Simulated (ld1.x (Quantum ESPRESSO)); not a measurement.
## Building the PAW potential for zirconium (Zr) (PBEsol, scalar-relativistic).

```json
{
  "Element": "zirconium (Zr)",
  "Generator": "ld1.x (Quantum ESPRESSO) 7.5",
  "Type": "PAW",
  "Functional": "PBEsol",
  "Relativity": "scalar-relativistic",
  "Frozen core": "[Ar] 3d10",
  "Valence charge": "12",
  "Reference configuration": "4s2 4p6 4d2 5s1 5p1",
  "Partial waves": "4s (bound): rcut 2.20, rcutus 2.30 bohr; 5s (bound): rcut 2.20, rcutus 2.30 bohr; 4p (bound): rcut 2.00, rcutus 2.55 bohr; 5p (bound): rcut 2.00, rcutus 2.55 bohr; 4d (bound): rcut 1.85, rcutus 2.25 bohr; 4d channel at 2 Ry: rcut 1.85, rcutus 2.25 bohr",
  "Local potential": "all-electron potential smoothed inside 1.80 bohr (lloc = -1)",
  "Core correction": "Bessel-smoothed model core inside 1.05 bohr",
  "Augmentation charge": "BESSEL, radius 2.00 bohr"
}
```

All-electron outer shells of the reference configuration (PBEsol, scalar-relativistic, ld1.x):

```
shell  level (eV)  outermost node (bohr)  outermost maximum (bohr)
   3p     -318.62                   0.18                      0.40
   3d     -175.94                      –                      0.35
   4s      -55.70                   0.55                      1.08
   4p      -33.66                   0.56                      1.17
   5s       -5.18                   1.46                      3.11
   4d       -4.66                   0.58                      1.59
   5p       -2.05                   1.69                      4.05
```

What the tests gave:

| Quantity | Value |
| --- | --- |
| Configuration tests | test run stopped at test 1 of 7 (negative rho) |
| Lowest eigenvalue of the overlap operator | -27.11 (d channel); it is negative, so in a basis up to 400 Ry S is not positive definite and the file is unfit for use |

The ghost test of this file was not conclusive. Its overlap operator is not positive definite in a basis up to 400 Ry (lowest eigenvalue p -0.56, d -27.11), so the file is unfit for use: the generalised eigenproblem breaks down once the basis is large enough, and its test numbers describe a broken file.

Generation and tests took about 1.4 s on one core of a shared server CPU.
